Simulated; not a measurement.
Reactions of `NCCN`.

Computed with an electronic-structure code on PBE0-D4/def2-TZVP structures; ΔE is electronic, products minus reactants. CCSD(T)/CBS adds triple-zeta CCSD(T) − MP2 to the extrapolated MP2 energy (def2 sets, frozen cores). This one scheme is used for every species, atoms too. No spin–orbit coupling; open shells (•) take unrestricted orbitals. Spin–orbit coupling would lower the free atoms: a little for C. Each species was taken in one conformer, which may not be the lowest.

Task: Order these by ΔE at CCSD(T)/CBS, lowest first. (Estimate.)
A. `NCCN` + `OCF` → `NCOCF` + CH₃NH₂
B. `NCCN` + `CC(C)N` → `CC(C)(N)CN` + CH₃NH₂
C. `NCCN` + H₂O → `NCCO` + NH₃
D. `NCCN` + `N[SiH3]` → `NCN[SiH3]` + CH₃NH₂
E. `NCCN` → `[CH2]` (triplet) + `NCN`
F. `NCCN` + `BN` → `BNCCN` + NH₃
G. `NCCN` → 2 C• + 8 H• + 2 N•
H. `NCCN` → 2 `[CH2]N`•

Result: F (-19.1 kJ/mol), B (-7.7 kJ/mol), C (+8.9 kJ/mol), A (+19.4 kJ/mol), D (+29.4 kJ/mol), H (+339.4 kJ/mol), E (+424.8 kJ/mol), G (+4370.7 kJ/mol).

Largest T1 diagnostic: 0.016, for `[CH2]N`•.

Wall-clock times of runs on species here: PBE0-D4/def2-TZVP vibrational analysis (12 runs), 0.8 s to 4.9 min each. They ran on 2 to 4 threads of various AMD EPYC and Arm Neoverse processors (where recorded). Some shared hosts; development build.
